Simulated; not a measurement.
Two isomers of CH9BSi3: A = `[SiH3]C1B[SiH2][SiH2]1`, B = `[SiH3]B1C[SiH]1[SiH3]`.

Computed with an electronic-structure code on PBE0-D4/def2-TZVP structures; ΔE is electronic, products minus reactants. CCSD(T)/CBS adds triple-zeta CCSD(T) − MP2 to the extrapolated MP2 energy (def2 sets, frozen cores). Functionals use def2-TZVPP. B3LYP here is the variant with VWN-RPA as its local correlation; programs differ in this.

(1) Which isomer does CCSD(T)/CBS put lower? Give the gap. (Estimate.)

(2) Give E(B) − E(A) in kJ/mol with B2PLYP, CCSD(T)/def2-TZVPP, B3LYP-D4, MP2/def2-TZVPP, r2SCAN-D4, CCSD/def2-TZVPP, PBE0-D4. (Best estimate.)

Largest T1 diagnostic: 0.015.

Results:

(1) The calculation gave: A, by 105.8 kJ/mol.

(2) Computed: B2PLYP 95.7, CCSD(T)/def2-TZVPP 103.3, B3LYP-D4 96.3, MP2/def2-TZVPP 113.4, r2SCAN-D4 103.0, CCSD/def2-TZVPP 103.0, PBE0-D4 105.6. None reverses the order clearly.

In def2-TZVPP, CCSD(T) changes the Hartree–Fock value by +9.3 kJ/mol (the triples alone add +0.3 kJ/mol) and MP2 changes it by +19.4 kJ/mol. The D4 term adds +11.8 kJ/mol with B3LYP and +5.9 kJ/mol with PBE0; it sums over pairs of atoms, weighted by their polarisabilities, and B3LYP, whose exchange is more repulsive, gets the larger term.

Wall times of runs on species here (14 atoms): PBE0-D4/def2-TZVPP single point (2 runs), 4.1 to 6 s each; CCSD(T)/def2-TZVPP single point (2 runs), 13 to 18 min each. They ran on 4 threads of Arm Neoverse V1 or Arm Neoverse V2. The hosts were shared, so the times are rough. The program was a development build.
